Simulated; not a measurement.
Input (PBE0/def2-QZVPP):
A basis named .json is the Basis Set Exchange file of that set.

Input:
```yaml
crystal:
  periodic: [false, false, false]
  atoms:
    - {symbol: Ta, position_ang: [0.18862028, 0.07174816, 0.25799694]}
    - {symbol: O, position_ang: [1.41592384, -0.94958338, -0.49354971]}
    - {symbol: O, position_ang: [-0.61401488, -1.26828388, 1.07915799]}
    - {symbol: Cl, position_ang: [-1.18732659, 0.73560722, -1.38344959]}
basis:
  gaussian:
    orbitals: def2-QZVPP.json
hamiltonian:
  xc: {name: PBE0}
total_charge: 1
magnetization: {spin_polarized: true, initial_magnetization: 1}
```

End of the output:

```
integrals: 0.20 GiB planned
1191 factors; their error is unknown
mean field: 2.05 GiB planned
mean field evaluation 1: about -18117.9601 eV, gradient 9.8e1 eV
mean field evaluation 2: about -17652.6269 eV, gradient 2.8e2 eV
mean field evaluation 4: about -18148.9657 eV, gradient 3.5e1 eV
mean field evaluation 8: about -18155.7142 eV, gradient 7.9e-1 eV
mean field evaluation 16: about -18155.7473 eV, gradient 3.3e-2 eV
mean field evaluation 32: about -18154.7614 eV, gradient 8.0e0 eV
mean field -18155.74737298 eV, -667.2114095496 hartree, gradient 4.2e-5 eV, S^2 0.806890; 4 other end points of the search recorded, 0 dependent functions left out
reference -18155.74740132 eV, -667.2114105909 hartree; 23, 22 occupied and 242, 243 virtual orbitals, 1191 factors
Total energy: -18155.74740132 eV, -667.2114105909 hartree
```

The spin state was set by rule; other spins were not relaxed.
